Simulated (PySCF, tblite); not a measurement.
Isomers of C2H6FPSi2, one GFN2-xTB conformer each. Single-point energies are computed at PBE0/pcSseg-1 (PySCF, gas phase, no added dispersion term), electronic only.

| SMILES | GFN2-xTB relative energy (kJ/mol) |
| --- | --- |
| C#C[Si@H](F)[SiH2]P | 56.1 |
| F[SiH2]C#C[SiH2]P | 0.0 |
| C#C[SiH2]P[SiH2]F | 2.4 |
| C#C[Si@](F)([SiH3])P | 71.4 |

Conformers: `[CH:1]#[C:2][Si@H:3]([F:4])[SiH2:5][PH2:6]` with C2–Si3–Si5–P6 -71°, Si3–Si5–P6–H 163° and 70°; `[F:1][SiH2:2][C:3]#[C:4][SiH2:5][PH2:6]` with C4–Si5–P6–H 47° and -46°; `[CH:1]#[C:2][SiH2:3][PH:4][SiH2:5][F:6]` with C2–Si3–P4–Si5 47°, Si3–P4–Si5–F6 74°; `[CH:1]#[C:2][Si@:3]([F:4])([SiH3:5])[PH2:6]` with C2–Si3–P6–H 172° and 79°.

Task: What does PBE0/pcSseg-1 give for the same structures?

Result: 
```
              SMILES  PBE0/pcSseg-1 E (Eh)  PBE0/pcSseg-1 (kJ/mol)  GFN2-xTB (kJ/mol)  point group
   F[SiH2]C#C[SiH2]P           -1099.38775                     0.0                0.0           Cs
   C#C[SiH2]P[SiH2]F           -1099.38230                    14.3                2.4           C1
C#C[Si@](F)([SiH3])P           -1099.37655                    29.4               71.4           C1
 C#C[Si@H](F)[SiH2]P           -1099.37369                    36.9               56.1           C1
```

Both levels put the same isomer lowest; measured from each level's own lowest isomer, the values differ by up to 42.0 kJ/mol (C#C[Si@](F)([SiH3])P: 71.4 against 29.4). As drawn, the highest has an Si–Si bond, which the lowest lacks. Neighbours about 10 kJ/mol apart or less (C#C[Si@](F)([SiH3])P and C#C[Si@H](F)[SiH2]P) can change places with a better method, another conformer or zero-point energy.

Task: Which frontier levels, dipoles and rotational constants go with these structures?

Result: 
```tsv
SMILES	HOMO (eV, PBE0/pcSseg-1)	LUMO (eV)	dipole (D)	A, B, C (MHz)
F[SiH2]C#C[SiH2]P	-7.64	-1.29	1.55	4010, 582.2, 516.8
C#C[SiH2]P[SiH2]F	-7.55	-0.60	2.44	2363, 1154, 937.8
C#C[Si@](F)([SiH3])P	-7.61	-1.14	2.25	1646, 1446, 1044
C#C[Si@H](F)[SiH2]P	-7.70	-1.32	1.97	2455, 1032, 790.8
```

Task: What happens when harmonic zero-point energies from GFN2-xTB frequencies are added?

Result: 
```
              SMILES  ZPE (kJ/mol)  electronic (kJ/mol)  with ZPE (kJ/mol)
   F[SiH2]C#C[SiH2]P         163.2                  0.0                0.0
   C#C[SiH2]P[SiH2]F         167.2                 14.3               18.3
C#C[Si@](F)([SiH3])P         165.4                 29.4               31.6
 C#C[Si@H](F)[SiH2]P         167.0                 36.9               40.7
```

The zero-point energies span 4.0 kJ/mol. The order is unchanged.

Wall time of the runs with 12 atoms in the input: PBE0/pcSseg-1 NMR shielding in PySCF (4 runs), 16 to 41 s each. They ran on one thread of Arm Neoverse N1 or Intel Xeon Platinum 8488C. Each time covers all that its run computed. The hosts were shared, so the times are rough.
